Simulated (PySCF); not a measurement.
The aim was a calculation of C$_{2}$H$_{4}$, charge +1, doublet, geometry from GFN2-xTB (a state made from the parent by changing its charge; the spin is typed, not shown lowest) with CCSD/cc-pVDZ (PySCF).

Here is a job for PySCF.
```python
from pyscf import gto, scf, cc

mol = gto.Mole()
mol.atom = '''
C    -0.65225698   -0.04060582    0.00295843
C     0.65225698    0.04060582   -0.00295843
H    -0.95730371    0.31010709    0.16940589
H    -1.23155843   -0.89823292   -0.36122265
H     1.33677212   -0.81125790    0.09455829
H     1.22492491    0.97073461   -0.10617731
'''
mol.basis = 'cc-pvdz'
mol.charge = 1
mol.spin = 1
mol.verbose = 3
mol.build()

mf = scf.UHF(mol)
mf.kernel()

mycc = cc.CCSD(mf)
mycc.kernel()
print('E(CCSD) = %.10f' % mycc.e_tot)
```

The log (banner, timings and long lists left out):

```
converged SCF energy = -76.6967852545372  <S^2> = 0.76153272  2S+1 = 2.0114997
E(UCCSD) = -76.95166703095778  E_corr = -0.2548817764205295
E(CCSD) = -76.9516670310
```

**Question.** Find the mistake and give the fix.

**Answer.** Atom 3 was placed far too close to atom 1. The run ends without an error, but with the wrong result: -76.95167 Eh against -77.96664 Eh for the correct input (636.9 kcal/mol). Signs: nuclear repulsion 37.58 Eh in place of 33.44 Eh. Mend: move it back to a bonding distance.
```diff
-H    -0.95730371    0.31010709    0.16940589
+    H    -1.33013860    0.73875621    0.37284167
```
